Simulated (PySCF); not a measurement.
Screening by computed properties: pick the candidate that meets the target.

Species are written as SMILES; each is one conformer at its optimised geometry, gas phase, non-relativistic unless stated; the electronic structure was computed with PySCF and density fitting.

Dipoles, sizes and rotational constants follow the conformer. The torsions of the flexible species, by atom-mapped SMILES:
- `[CH3:1][O:2][BH:3][F:4]`: C1–O2–B3–F4 1°
- `[CH2:1]=[CH:2][CH2:3][C:4](=[CH2:5])[C:6](=[O:7])[C:8]([F:9])([F:10])[F:11]`: C1–C2–C3–C4 -116°, C2–C3–C4–C5 19°, C3–C4–C6–O7 1°, C4–C6–C8–F9 60°
- `[CH3:1][S:2][CH2:3][c:4]1[cH:5][cH:6][cH:7][o:8]1`: C1–S2–C3–C4 75°, S2–C3–C4–C5 100°

The conformers of `CCOCC[P+](CC)(CC)CC`, `CN1CCN(C)C1=O` and `C=C[C@@H]1[O][GeH2][O][C@H]1C#N` aren't listed.

Problem. Wanted: HOMO–LUMO gap between 7 eV and 9 eV (CAM-B3LYP/def2-SVPD) and lowest singlet excitation below 4.3 eV (TDDFT CAM-B3LYP/def2-SVPD), at PBE0-D3(BJ)/def2-SVP geometries. Which candidate meets both?
A. `C=CCC(=C)C(=O)C(F)(F)F` (C7H7F3O)
B. `CC(=S)C#N` (C3H3NS)
C. `COBF` (CH4BFO)
D. `CCOCC[P+](CC)(CC)CC` ([C10H24OP]+)
E. `[H][Ge]([H])([H])[O]CC` (C2H8GeO)
F. `CN1CCN(C)C1=O` (C5H10N2O)
G. `N#C[C@@H]1CS1` (C3H3NS)

Solution. A. Computed values:
```csv
species,HOMO–LUMO gap,lowest singlet excitation
CC(=S)C#N (C3H3NS),6.30 eV,2.10 eV
C=CCC(=C)C(=O)C(F)(F)F (C7H7F3O),7.84 eV,3.96 eV
N#C[C@@H]1CS1 (C3H3NS),8.72 eV,4.57 eV
CN1CCN(C)C1=O (C5H10N2O),9.09 eV,6.16 eV
[H][Ge]([H])([H])[O]CC (C2H8GeO),10.13 eV,6.66 eV
CCOCC[P+](CC)(CC)CC ([C10H24OP]+),10.35 eV,7.51 eV
COBF (CH4BFO),11.95 eV,8.55 eV
```

Problem. Wanted: smallest rotational constant above 4 GHz (PBE0-D3(BJ)/def2-SVP) and dipole moment below 3.7 D (CAM-B3LYP/def2-SVPD), at PBE0-D3(BJ)/def2-SVP geometries. Which candidate meets both?
A. `O=S1OCCO1` (C2H4O3S)
B. `N#C[C@@H]1CS1` (C3H3NS)
C. `COBF` (CH4BFO)
D. `N#CC(C)=S` (C3H3NS)

Solution. C. Computed values:
```csv
species,smallest rotational constant,dipole moment
N#CC(C)=S (C3H3NS),2.175 GHz,3.38 D
N#C[C@@H]1CS1 (C3H3NS),2.404 GHz,3.82 D
O=S1OCCO1 (C2H4O3S),2.577 GHz,3.57 D
COBF (CH4BFO),4.697 GHz,1.47 D
```

Problem. Wanted: HOMO energy between -9.6 eV and -9.3 eV (CAM-B3LYP/def2-SVPD) and static isotropic polarisability above 70 au (CAM-B3LYP/def2-SVPD), at PBE0-D3(BJ)/def2-SVP geometries. Which candidate meets both?
A. `CSCc1ccco1` (C6H8OS)
B. `CCOCC[P+](CC)(CC)CC` ([C10H24OP]+)
C. `O=S1OCCO1` (C2H4O3S)
D. `COBF` (CH4BFO)
E. `C1N(C)C(N(C1)C)=O` (C5H10N2O)
F. `[H][Ge]([H])([H])[O]CC` (C2H8GeO)
G. `C=C[C@@H]1[O][GeH2][O][C@H]1C#N` (C5H7GeNO2)

Solution. G. Computed values:
| species | HOMO energy | static isotropic polarisability |
| --- | --- | --- |
| CCOCC[P+](CC)(CC)CC ([C10H24OP]+) | -12.60 eV | 141.3 au |
| COBF (CH4BFO) | -10.85 eV | 32.3 au |
| O=S1OCCO1 (C2H4O3S) | -9.86 eV | 52.6 au |
| C=C[C@@H]1[O][GeH2][O][C@H]1C#N (C5H7GeNO2) | -9.39 eV | 92.6 au |
| [H][Ge]([H])([H])[O]CC (C2H8GeO) | -9.15 eV | 61.9 au |
| C1N(C)C(N(C1)C)=O (C5H10N2O) | -7.94 eV | 78.4 au |
| CSCc1ccco1 (C6H8OS) | -7.57 eV | 94.1 au |

Problem. Wanted: lowest triplet excitation (Tamm–Dancoff) below 3.6 eV (TDA CAM-B3LYP/def2-SVPD) and electronic spatial extent ⟨r²⟩ about the centre of nuclear charge above 1000 bohr² (CAM-B3LYP/def2-SVPD), at PBE0-D3(BJ)/def2-SVP geometries. Which candidate meets both?
A. `N#C[C@@H]1CS1` (C3H3NS)
B. `CSCc1ccco1` (C6H8OS)
C. `CC(=S)C#N` (C3H3NS)
D. `C(C(=C)C(=O)C(F)(F)F)C=C` (C7H7F3O)
E. `COBF` (CH4BFO)

Solution. D. Computed values:
```csv
species,lowest triplet excitation (Tamm–Dancoff),electronic spatial extent ⟨r²⟩ about the centre of nuclear charge
CC(=S)C#N (C3H3NS),1.61 eV,535 bohr²
C(C(=C)C(=O)C(F)(F)F)C=C (C7H7F3O),3.38 eV,2098 bohr²
CSCc1ccco1 (C6H8OS),3.85 eV,1263 bohr²
N#C[C@@H]1CS1 (C3H3NS),4.08 eV,504 bohr²
COBF (CH4BFO),7.53 eV,275 bohr²
```

Wall time of the runs: PBE0-D3(BJ)/def2-SVP geometry optimisation (4 runs, 8 to 10 atoms), 7.3 to 94 s each on one thread; TDDFT CAM-B3LYP/def2-SVPD (10 runs, 8 to 36 atoms), 29 s to 9.4 min each on 1 to 2 threads. They ran on various AMD EPYC, Arm Neoverse and Intel Xeon processors (where recorded). The times give a sense of scale, and aren't a controlled comparison. Some hosts were shared, so the times are rough.
